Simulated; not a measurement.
## A family of molecules: the dipole moment

Gas-phase molecules, one atom swapped for its congeners: C2H5BF2 `CCB(F)F`; C2H5AlF2 `C[CH2][Al]([F])[F]`; C2H5F2Ga `C[CH2][Ga]([F])[F]`; C2H5F2In `C[CH2][In]([F])[F]`. All are singlets with charge 0.

Shapes, held fixed at every level: PBE0-D4/def2-TZVP. Programs: an electronic-structure code. Values in D.

```csv
level,C2H5BF2,C2H5AlF2,C2H5F2Ga,C2H5F2In
PBE-D4/def2-TZVPP,1.59,2.32,3.66,4.87
r2SCAN-D4/def2-TZVPP,1.65,2.28,3.72,4.97
B3LYP-D4/def2-TZVPP,1.68,2.34,3.79,5.06
wB97M-V/def2-TZVPP,1.66,2.29,3.70,4.91
```

At wB97M-V/def2-TZVPP the dipole moment rises at every step, from 1.66 to 4.91 D. Every level shows the same order. For atoms past krypton def2 sets carry core potentials with scalar relativity. Relativity is left out for Ga.

Run times: 16 timed runs behind this (inputs of 10 atoms) needed 1.6 to 12 s of wall time each (median 4.4 s), on 4 threads of Arm Neoverse V1 or Arm Neoverse V2. The hosts were shared, and the program was a development build.
